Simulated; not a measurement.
Reactions of C2H9FSi2 (`CC([SiH3])[SiH2]F`).

Computed with an electronic-structure code on PBE0-D4/def2-TZVP structures; ΔE is electronic, products minus reactants. CCSD(T)/CBS is the MP2 limit (def2-TZVPP, def2-QZVPP) plus CCSD(T) − MP2 in def2-TZVPP, frozen cores. This one scheme is used for every species. Each species was taken in one conformer, which may not be the lowest.

(1) Order these by ΔE at CCSD(T)/CBS, lowest first. (Best estimate.)
A. `CC([SiH3])[SiH2]F` → `C[SiH](C)[SiH2]F`
B. `CC([SiH3])[SiH2]F` + H–F → `F[SiH2]C(F)[SiH3]` + CH₄
C. `CC([SiH3])[SiH2]F` + `CBO` → `CBO[SiH2]F` + `CC[SiH3]`
D. `CC([SiH3])[SiH2]F` + H–F → `CC(F)[SiH2]F` + SiH₄
E. `CC([SiH3])[SiH2]F` + `OCF` → `FCO[SiH3]` + `CC[SiH2]F`
F. `CC([SiH3])[SiH2]F` + `N[SiH](O)O` → `O[SiH](O)N[SiH2]F` + `CC[SiH3]`
G. `CC([SiH3])[SiH2]F` → `CC[SiH2][SiH2]F`

Largest T1 diagnostic: 0.012, for `CBO`.

Results:

(1) C (-1.01 eV), E (-0.84 eV), F (-0.75 eV), A (-0.36 eV), G (+0.18 eV), B (+0.83 eV), D (+1.05 eV).

Wall-clock times of runs on species here: PBE0-D4/def2-TZVP vibrational analysis (10 runs), 1.2 s to 6.3 min each. They ran on 2 to 4 threads of various AMD EPYC and Arm Neoverse processors (where recorded), plus one NVIDIA H100 GPU for one of the runs. Some shared hosts and GPUs; development build.
